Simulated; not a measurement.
Isolated molecules relaxed with PBE0-D4/def2-TZVP; ΔE leaves out vibrations. CCSD(T)/CBS adds triple-zeta CCSD(T) − MP2 to the extrapolated MP2 energy (def2 sets, frozen cores). This one scheme is used for every species. Functionals use def2-TZVPP. Each species was taken in one conformer, which may not be the lowest.

Reaction (ligand exchange at a B–S bond): `BSB` + `OC(F)Cl` → `BOC(F)Cl` + `BS`

| species | BLYP energy (Eh) |
| --- | --- |
| `BSB` | -450.29464 |
| `OC(F)Cl` | -674.64865 |
| `BOC(F)Cl` | -700.11258 |
| `BS` | -424.85468 |

(1) Work out ΔE.

Largest T1 diagnostic among the species: 0.015.

Answers

(1) ΔE = (-700.11258) + (-424.85468) − (-450.29464) − (-674.64865) = -0.02397 Eh = -15.0 kcal/mol. CCSD(T)/CBS gives -13.6 kcal/mol.

At CCSD(T), def2-SVP lies −3.6 kcal/mol from the extrapolated value and def2-TZVPP −0.8 kcal/mol. Leaving LDA and LC-ωPBE aside and taking each functional with its dispersion term where it has one, the values, not all of them listed here, spread over 3.7 kcal/mol, from CAM-B3LYP-D4 to revPBE-D4. LDA lies −1.8 kcal/mol from PBE without D4.

Wall times of runs on species here (5 to 8 atoms): CCSD(T)/def2-SVP single point (4 runs), 0.3 to 6 s each; PBE0-D4/def2-TZVP vibrational analysis (4 runs), 8 s to 2.7 min each. They ran on 2 threads of various AMD EPYC and Arm Neoverse processors. The hosts were shared, and the program was a development build.
